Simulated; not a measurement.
Results of a calculation; reference values are marked as such.
Ionisation of the berkelium ion Bk2+, [Rn] 5f9, to [Rn] 5f8 as the strength of local exchange is varied. Level of theory: Dirac Kohn-Sham, Slater X-alpha exchange (alpha = 2/3 is LDA exchange), no correlation, spin-unpolarised, spherical densities, point nucleus; open shells are shared between the two j in proportion to 2j + 1 (a radial shooting solver on a logarithmic mesh with Libxc functionals).

| alpha | E(Bk2+) (hartree) | exchange (hartree) | IE (eV) | -e of the level emptied (eV) | <r> of it (bohr) |
|---|---|---|---|---|---|
| 0.667 | -32202.4561 | -502.7195 | 22.967 | 15.525 (5f7/2) | 1.259 |
| 0.717 | -32240.1644 | -541.0709 | 24.089 | 16.508 (5f7/2) | 1.242 |
| 0.763 | -32274.8971 | -576.4353 | 25.147 | 17.443 (5f7/2) | 1.228 |
| 0.769 | -32279.4304 | -581.0538 | 25.287 | 17.567 (5f7/2) | 1.226 |
| 0.895 | -32374.7826 | -678.3476 | 28.324 | 20.282 (5f7/2) | 1.191 |
| 0.919 | -32392.9783 | -696.9458 | 28.923 | 20.822 (5f7/2) | 1.184 |
| 1.012 | -32463.5870 | -769.2130 | 31.304 | 22.982 (5f7/2) | 1.161 |

NIST Atomic Spectra Database: 21.6 +/- 0.4 eV (semi-empirical). The central value is not met in this range of alpha. Spin polarisation and multiplet splitting are left out, so open shells lie too high by an amount that depends on their filling. Sharing an open shell by 2j + 1 raises it above the true ground level by a part of the spin-orbit splitting, which enters the differences from NIST.

Beside tabulated values, note that spin-unpolarised runs miss the spin-polarisation part of the exchange energy of open shells.

Time and hardware: 14 timed runs behind this took 0.16 to 0.17 s of wall time each (median 0.16 s), on one thread (processor not recorded).
